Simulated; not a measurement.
Results of a calculation; reference values are marked as such.
Species: Og91+. Configuration: [Ar] 3d9 (not the ground configuration).

Level of theory: scalar-relativistic Kohn-Sham, r2SCAN, spin-polarised, spherical densities, finite nucleus; open shells are filled with parallel spins first (spin-orbit coupling, left out, can overturn this in heavy ions); meta-GGA in the generalised Kohn-Sham scheme; Fermi nuclear charge, rms radius 6.14 fm (estimated from 0.836 A^(1/3) + 0.57 fm) (a radial shooting solver on a logarithmic mesh with Libxc functionals).

Energy parts (Ry):
part                        energy
total                  -88907.7263
kinetic                130662.1325
electron-nucleus      -228377.9690
Hartree                  9712.7099
exchange-correlation     -904.5997

Orbitals (lengths in bohr, moments of r in powers of bohr; <r^-3> diverges for s and p1/2):
orbital  occ.  eigenvalue (Ry)      <r^2>       <r>  <r^-3>
1s up       1        -16947.41  0.0001152  0.008797       -
1s down     1        -16947.41  0.0001152  0.008797       -
2s up       1        -3985.785   0.001654   0.03697       -
2s down     1        -3985.219   0.001654   0.03696       -
2p up       3        -3020.026   0.001840   0.03859  152300
2p down     3        -3019.428   0.001840   0.03858  152400
3s up       1        -1453.811    0.01055   0.09576       -
3s down     1        -1452.890    0.01056   0.09579       -
3p up       3        -1191.060    0.01302    0.1058   43640
3p down     3        -1190.254    0.01303    0.1059   43590
3d up       5        -1057.535    0.01103   0.09754    3544
3d down     4        -1056.513    0.01104   0.09758    3542
4s up       0        -723.5310    0.04046    0.1892       -
4s down     0        -723.1061    0.04049    0.1893       -
4p up       0        -624.4897    0.04942    0.2085   16890
4p down     0        -624.1419    0.04947    0.2086   16860
4d up       0        -571.2229    0.04883    0.2063    1403
4d down     0        -570.8450    0.04889    0.2064    1402

The highest occupied level is 3d down at -14374.6 eV. Summed over all electrons, <r^2> = 0.2131 bohr^2, which gives a Langevin (diamagnetic) susceptibility term of -0.169 x 10^-6 cm^3/mol. The density falls to 0.001 e/bohr^3 at r = 0.38 bohr.

Timing: the run behind this needed 0.14 s of wall time on one thread (processor not recorded).
